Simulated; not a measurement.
Fractional charge and spin in the 6s shell of plutonium: the spin-up occupation runs from 0 to 1 and the spin-down occupation from 0 to 1; the fullest corner is Pu3+, [Xe] 4f14 5d10 5f(up 2.5, down 2.5) 6p6 6s(up 1, down 1). Calculated with a radial shooting solver on a logarithmic mesh with Libxc functionals: scalar-relativistic Kohn-Sham, PBE, spin-polarised, spherical densities, point nucleus. Energy (eV) minus the two flat planes that join the four corners (they meet along the diagonal where the two added fractions sum to one electron); zero is where a piecewise linear energy would lie.

| down \ up | 0 | 0.25 | 0.5 | 0.75 | 1 |
|---|---|---|---|---|---|
| 0 | 0.000 | -1.329 | -1.767 | -1.322 | 0.000 |
| 0.25 | -1.329 | -1.713 | -1.214 | 0.160 | -1.270 |
| 0.5 | -1.767 | -1.214 | 0.213 | -1.165 | -1.686 |
| 0.75 | -1.322 | 0.160 | -1.165 | -1.635 | -1.260 |
| 1 | 0.000 | -1.270 | -1.686 | -1.260 | 0.000 |

Corners above the fullest one (they belong to Pu4+ and the next ion): (up 1, down 0) 82.004 eV, (up 0, down 1) 82.004 eV, (up 0, down 0) 178.68 eV. With half an added electron in each spin the energy lies 0.213 eV from the planes, and with half an added electron in spin up alone -1.767 eV. The planes are only a guide here: the flat-plane condition holds for ground states with one frontier orbital, while this shell lies below other occupied shells, so the corners above the fullest one are inner-hole states and not the ground states of those ions.

Timing: 15 timed runs behind this took 0.46 to 0.48 s of wall time each (median 0.47 s), on one thread (processor not recorded).
